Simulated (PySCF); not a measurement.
Calculation: PySCF 2.14.0 with PBE-D3(BJ)/def2-TZVP // PBE0-D3(BJ)/def2-TZVP. Isolated molecules, 0 K electronic values unless said otherwise. 

Reference species (SMILES): `CC(C)=[SiH2]` (neutral, multiplicity 1).

```yaml
HOMO–LUMO gap: 3.20 eV
LUMO: -1.76 eV
HOMO: -4.96 eV
dipole_moment: 0.33 D
```

After one change: the HOMO–LUMO gap rises by 0.36 eV; the LUMO rises by 0.45 eV; the HOMO increases by 0.09 eV; the dipole moment rises by 0.86 D.

Question: Which change was made? The new species is one of these.
(A) `C1C[SiH2]C1`
(B) `C=[Si](C)C`
(C) `C=C(C)[SiH3]`
(D) `C/C=[SiH]\C`

Answer: D, `C/C=[SiH]\C`
